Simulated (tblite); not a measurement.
A geometry optimisation, step by step.

C5H14OSi3.
Numbering: `[SiH3:1]/[CH:2]=[CH:3]\[Si@@H:4]([O:5][SiH3:6])[CH:7]1[CH2:8][CH2:9]1` (hydrogens: H10, H11, H12 on Si1; H13 on C2; H14 on C3; H15 on Si4; H16, H17, H18 on Si6; H19 on C7; H20, H21 on C8; H22, H23 on C9)

Computed with GFN2-xTB (tblite), gas phase: L-BFGS steps from a force-field or distance-geometry start until the largest atomic force falls under 0.01 eV/Å. 7 of its 130 geometries are shown.

Step 0: E = -738.1322 eV, largest atomic force 1.744 eV/Å
```
atom  x, y, z in Å  |  force x, y, z in eV/Å
Si1     2.546    1.006   -0.806   -0.431   0.043  -1.542
C2      2.186    0.853    0.982   -0.113  -0.166   1.732
C3      1.091    0.449    1.643    0.692   0.399  -0.364
Si4    -0.563   -0.088    0.992   -0.624  -0.225  -0.007
O5     -1.142    0.917   -0.166   -0.362   0.621   0.057
Si6    -1.890    2.389   -0.289    0.221  -0.066   0.280
C7     -0.457   -1.879    0.400   -0.098   0.556  -0.052
C8     -1.588   -2.443   -0.404    0.077  -0.325  -0.297
C9     -0.266   -2.169   -1.062   -0.347  -0.018   0.053
H10     3.959    1.373   -0.989   -0.054  -0.028   0.039
H11     2.276   -0.277   -1.502    0.113   0.269   0.121
H12     1.687    2.072   -1.394    0.248  -0.239   0.101
H13     3.050    1.133    1.595   -0.189  -0.046   0.052
H14     1.106    0.434    2.723    0.248   0.048   0.188
H15    -1.508   -0.052    2.144    0.105   0.053  -0.241
H16    -2.095    2.731   -1.702    0.162  -0.321   0.103
H17    -1.043    3.434    0.356   -0.205  -0.412  -0.165
H18    -3.203    2.329    0.396    0.311  -0.088  -0.112
H19     0.024   -2.540    1.120   -0.092   0.003  -0.278
H20    -2.429   -1.817   -0.679    0.164   0.014   0.159
H21    -1.871   -3.479   -0.243    0.049   0.132  -0.004
H22     0.349   -3.009   -1.339    0.071  -0.082  -0.052
H23    -0.223   -1.341   -1.764    0.055  -0.122   0.229
```

Step 22: E = -738.3241 eV, largest atomic force 0.157 eV/Å
```
atom  x, y, z in Å  |  force x, y, z in eV/Å
Si1     2.451    1.002   -0.820   -0.082  -0.019   0.093
C2      2.208    0.869    1.044    0.021   0.009   0.132
C3      1.123    0.482    1.716   -0.027  -0.024   0.025
Si4    -0.558   -0.089    1.062    0.135   0.079   0.012
O5     -1.111    0.926   -0.088   -0.056   0.027   0.061
Si6    -1.845    2.360   -0.293    0.004  -0.010  -0.009
C7     -0.472   -1.828    0.347    0.008   0.052   0.083
C8     -1.598   -2.428   -0.449   -0.011   0.019   0.066
C9     -0.297   -2.146   -1.112    0.061   0.068   0.068
H10     3.859    1.372   -1.006    0.037   0.000  -0.045
H11     2.202   -0.282   -1.474   -0.005  -0.018  -0.019
H12     1.612    2.055   -1.392   -0.041   0.016  -0.014
H13     3.081    1.156    1.632   -0.085  -0.007  -0.043
H14     1.184    0.478    2.805    0.010  -0.011  -0.106
H15    -1.516   -0.033    2.183    0.041  -0.037  -0.064
H16    -1.947    2.459   -1.745    0.020   0.014   0.019
H17    -1.036    3.406    0.335    0.023  -0.018  -0.066
H18    -3.156    2.328    0.363    0.018  -0.035  -0.047
H19     0.020   -2.518    1.022    0.020  -0.076  -0.007
H20    -2.428   -1.789   -0.703   -0.085   0.002   0.018
H21    -1.870   -3.452   -0.242   -0.052  -0.042  -0.044
H22     0.348   -2.974   -1.365    0.023  -0.031  -0.071
H23    -0.260   -1.324   -1.808    0.025   0.043  -0.044
```

Step 43: E = -738.3735 eV, largest atomic force 0.059 eV/Å
```
atom  x, y, z in Å  |  force x, y, z in eV/Å
Si1     2.308    1.005   -0.767    0.002   0.000   0.002
C2      2.212    0.909    1.113   -0.026   0.012  -0.006
C3      1.181    0.452    1.822   -0.015  -0.041  -0.001
Si4    -0.484   -0.160    1.183   -0.031  -0.033  -0.004
O5     -1.068    0.888    0.082    0.008  -0.057   0.011
Si6    -1.743    2.271   -0.410   -0.016   0.023   0.028
C7     -0.421   -1.853    0.355   -0.023   0.002   0.005
C8     -1.606   -2.341   -0.438    0.006  -0.006  -0.002
C9     -0.331   -2.017   -1.137    0.018   0.013   0.007
H10     3.682    1.390   -1.126   -0.023   0.011   0.031
H11     2.035   -0.312   -1.348    0.030   0.021  -0.009
H12     1.379    2.011   -1.288    0.030  -0.001  -0.008
H13     3.080    1.262    1.662    0.051  -0.006  -0.028
H14     1.279    0.440    2.905   -0.018   0.010   0.016
H15    -1.452   -0.185    2.295    0.050   0.015  -0.021
H16    -1.720    2.186   -1.867    0.007  -0.013  -0.029
H17    -0.957    3.391    0.106    0.021   0.011  -0.006
H18    -3.101    2.313    0.129   -0.035   0.006  -0.019
H19     0.087   -2.619    0.932   -0.003   0.010  -0.024
H20    -2.439   -1.668   -0.573    0.008   0.002   0.026
H21    -1.893   -3.378   -0.346   -0.017   0.000   0.011
H22     0.263   -2.832   -1.526    0.016   0.003   0.005
H23    -0.297   -1.127   -1.747   -0.039   0.018   0.014
```

Step 64: E = -738.3866 eV, largest atomic force 0.045 eV/Å
```
atom  x, y, z in Å  |  force x, y, z in eV/Å
Si1     2.305    1.035   -0.758   -0.012  -0.010   0.012
C2      2.207    0.896    1.119    0.023  -0.006   0.006
C3      1.195    0.421    1.843    0.001   0.018  -0.008
Si4    -0.484   -0.195    1.245    0.024   0.017   0.004
O5     -1.145    0.839    0.178    0.012   0.021   0.010
Si6    -1.714    2.202   -0.477    0.004  -0.007   0.021
C7     -0.417   -1.859    0.366   -0.023  -0.009   0.006
C8     -1.627   -2.321   -0.400   -0.003  -0.005  -0.045
C9     -0.393   -1.927   -1.136   -0.001   0.003   0.004
H10     3.669    1.492   -1.063    0.003   0.009  -0.013
H11     2.100   -0.270   -1.388    0.021  -0.023   0.001
H12     1.349    2.006   -1.294    0.005   0.017   0.019
H13     3.092    1.235    1.654   -0.005   0.000  -0.006
H14     1.317    0.401    2.924   -0.020  -0.014  -0.027
H15    -1.403   -0.223    2.392   -0.012  -0.023   0.002
H16    -1.595    2.010   -1.922    0.003  -0.004   0.004
H17    -0.906    3.319    0.010   -0.012   0.016  -0.012
H18    -3.108    2.328   -0.052   -0.003   0.004  -0.013
H19     0.131   -2.645    0.872    0.016   0.005   0.011
H20    -2.474   -1.654   -0.451   -0.002  -0.015   0.006
H21    -1.898   -3.367   -0.364    0.007   0.009   0.017
H22     0.201   -2.700   -1.605   -0.011   0.014   0.006
H23    -0.407   -0.995   -1.681   -0.015  -0.018  -0.007
```

Step 86: E = -738.3940 eV, largest atomic force 0.039 eV/Å
```
atom  x, y, z in Å  |  force x, y, z in eV/Å
Si1     2.318    1.047   -0.734    0.003  -0.012  -0.013
C2      2.237    0.869    1.140   -0.003  -0.009  -0.009
C3      1.223    0.395    1.863    0.000   0.005   0.002
Si4    -0.474   -0.202    1.296   -0.003   0.006  -0.016
O5     -1.200    0.910    0.360    0.014   0.019  -0.031
Si6    -1.690    2.161   -0.537   -0.022  -0.005   0.000
C7     -0.416   -1.831    0.345   -0.001   0.005   0.003
C8     -1.648   -2.316   -0.371    0.005   0.015   0.012
C9     -0.470   -1.852   -1.157    0.010   0.014  -0.001
H10     3.648    1.589   -1.056   -0.018  -0.016   0.016
H11     2.179   -0.262   -1.380    0.007  -0.001   0.006
H12     1.305    1.974   -1.242    0.002  -0.002   0.009
H13     3.129    1.190    1.673   -0.014  -0.007   0.002
H14     1.353    0.356    2.942    0.011  -0.007   0.008
H15    -1.365   -0.312    2.461    0.012  -0.006   0.008
H16    -1.451    1.808   -1.938    0.005   0.000   0.014
H17    -0.933    3.345   -0.132    0.000  -0.018  -0.002
H18    -3.116    2.315   -0.259   -0.011  -0.009  -0.001
H19     0.187   -2.612    0.795    0.003   0.013  -0.011
H20    -2.522   -1.683   -0.355   -0.003   0.004   0.002
H21    -1.878   -3.372   -0.349    0.021   0.011  -0.002
H22     0.126   -2.583   -1.684   -0.005  -0.016   0.011
H23    -0.547   -0.906   -1.671   -0.012   0.014  -0.006
```

Step 108: E = -738.3992 eV, largest atomic force 0.033 eV/Å
```
atom  x, y, z in Å  |  force x, y, z in eV/Å
Si1     2.335    0.997   -0.708   -0.002   0.002   0.008
C2      2.273    0.813    1.166   -0.005   0.002  -0.006
C3      1.243    0.383    1.894   -0.006   0.001  -0.005
Si4    -0.465   -0.166    1.310    0.003  -0.003   0.003
O5     -1.186    0.971    0.401    0.017  -0.014   0.010
Si6    -1.734    2.131   -0.580    0.018   0.005  -0.014
C7     -0.385   -1.768    0.322   -0.015  -0.001   0.006
C8     -1.633   -2.283   -0.343   -0.003  -0.008  -0.013
C9     -0.509   -1.771   -1.176   -0.013   0.002  -0.009
H10     3.649    1.570   -1.036    0.003   0.010   0.003
H11     2.232   -0.311   -1.362   -0.008  -0.014   0.007
H12     1.289    1.899   -1.192    0.007   0.000  -0.010
H13     3.182    1.095    1.692   -0.005  -0.010   0.009
H14     1.374    0.329    2.972    0.005   0.011  -0.009
H15    -1.359   -0.309    2.469    0.018   0.013  -0.018
H16    -1.438    1.741   -1.961    0.007  -0.009   0.013
H17    -1.049    3.368   -0.209   -0.012   0.009  -0.002
H18    -3.176    2.202   -0.355   -0.021   0.000   0.014
H19     0.266   -2.536    0.724    0.002   0.003   0.018
H20    -2.523   -1.675   -0.280   -0.004  -0.013   0.012
H21    -1.829   -3.345   -0.325   -0.003  -0.006  -0.006
H22     0.086   -2.479   -1.735   -0.001  -0.006  -0.012
H23    -0.646   -0.826   -1.678    0.020   0.026   0.000
```

Step 129: E = -738.4013 eV, largest atomic force 0.010 eV/Å
```
atom  x, y, z in Å  |  force x, y, z in eV/Å
Si1     2.357    0.963   -0.699    0.003   0.001  -0.002
C2      2.291    0.791    1.175    0.001  -0.003   0.000
C3      1.253    0.382    1.903    0.001  -0.008  -0.001
Si4    -0.457   -0.147    1.310   -0.003   0.002  -0.004
O5     -1.139    1.010    0.397    0.002   0.002   0.001
Si6    -1.767    2.124   -0.587    0.003  -0.006  -0.003
C7     -0.384   -1.748    0.316    0.005  -0.001  -0.001
C8     -1.630   -2.275   -0.343   -0.001   0.002   0.002
C9     -0.522   -1.734   -1.181    0.004   0.003  -0.001
H10     3.668    1.541   -1.027    0.006   0.004   0.000
H11     2.261   -0.355   -1.335   -0.003  -0.003   0.001
H12     1.311    1.855   -1.202   -0.001  -0.004   0.000
H13     3.205    1.055    1.703    0.001   0.009  -0.003
H14     1.382    0.330    2.981   -0.004   0.002   0.001
H15    -1.362   -0.277    2.459    0.000  -0.001   0.005
H16    -1.456    1.735   -1.965    0.001   0.000   0.004
H17    -1.154    3.403   -0.234    0.001  -0.001   0.003
H18    -3.210    2.119   -0.352   -0.005  -0.003   0.001
H19     0.282   -2.510    0.707    0.005  -0.005   0.006
H20    -2.532   -1.688   -0.257   -0.005   0.002  -0.007
H21    -1.803   -3.341   -0.341   -0.006   0.003   0.004
H22     0.074   -2.426   -1.757   -0.004   0.002   0.000
H23    -0.672   -0.781   -1.664   -0.001   0.002  -0.005
```

**Question.** Summarise the path.

**Answer.** The energy falls by 6.21 kcal/mol from step 0 to step 129; nine tenths of that is first reached at step 45. It falls at every step. The largest force goes from 1.744 to 0.010 eV/Å. Among the bonds Si1–C2 changes most, from 1.830 to 1.883 Å; the atoms move by 0.507 Å rms after alignment.

**Question.** Follow the three bonds and two angles with the largest change from start to end.

**Answer.** 
| step | E above end (kcal/mol) | largest force (eV/Å) | Si1–C2 (Å) | O5–Si6 (Å) | Si6–H17 (Å) | Si4–O5–Si6 (°) | Si1–C2–C3 (°) |
| --- | --- | --- | --- | --- | --- | --- | --- |
| 0 | 6.21 | 1.744 | 1.830 | 1.656 | 1.492 | 139.2 | 131.9 |
| 6 | 2.89 | 0.246 | 1.880 | 1.626 | 1.455 | 140.9 | 128.7 |
| 11 | 2.35 | 0.177 | 1.886 | 1.628 | 1.470 | 141.0 | 128.0 |
| 17 | 2.03 | 0.095 | 1.885 | 1.622 | 1.462 | 141.0 | 128.8 |
| 22 | 1.78 | 0.157 | 1.884 | 1.623 | 1.464 | 142.4 | 128.6 |
| 28 | 1.24 | 0.128 | 1.880 | 1.619 | 1.464 | 148.2 | 127.0 |
| 34 | 0.83 | 0.062 | 1.885 | 1.619 | 1.463 | 152.7 | 126.0 |
| 39 | 0.72 | 0.069 | 1.882 | 1.618 | 1.463 | 154.0 | 125.7 |
| 45 | 0.61 | 0.057 | 1.886 | 1.617 | 1.463 | 154.8 | 126.3 |
| 50 | 0.52 | 0.045 | 1.884 | 1.617 | 1.463 | 156.7 | 126.4 |
| 56 | 0.42 | 0.064 | 1.884 | 1.616 | 1.462 | 157.9 | 126.5 |
| 62 | 0.35 | 0.037 | 1.885 | 1.616 | 1.463 | 160.5 | 127.3 |
| 67 | 0.31 | 0.050 | 1.882 | 1.616 | 1.462 | 162.2 | 127.4 |
| 73 | 0.25 | 0.036 | 1.885 | 1.614 | 1.462 | 166.6 | 127.4 |
| 79 | 0.21 | 0.027 | 1.883 | 1.614 | 1.462 | 169.3 | 127.6 |
| 84 | 0.18 | 0.056 | 1.885 | 1.615 | 1.463 | 170.4 | 127.4 |
| 90 | 0.14 | 0.037 | 1.883 | 1.615 | 1.462 | 170.7 | 127.4 |
| 95 | 0.13 | 0.024 | 1.883 | 1.615 | 1.463 | 171.0 | 127.2 |
| 101 | 0.10 | 0.037 | 1.883 | 1.615 | 1.461 | 172.3 | 127.3 |
| 107 | 0.05 | 0.037 | 1.884 | 1.615 | 1.462 | 173.2 | 126.9 |
| 112 | 0.03 | 0.034 | 1.883 | 1.615 | 1.461 | 174.3 | 126.7 |
| 118 | 0.02 | 0.011 | 1.883 | 1.614 | 1.461 | 175.0 | 126.6 |
| 123 | 0.01 | 0.019 | 1.883 | 1.614 | 1.462 | 176.2 | 126.7 |
| 129 | 0.00 | 0.010 | 1.883 | 1.615 | 1.462 | 176.5 | 126.8 |

The cost below is that of the whole relaxation. Hardware: Arm Neoverse N1, one thread, on a shared host. Cost: 2.6 s.
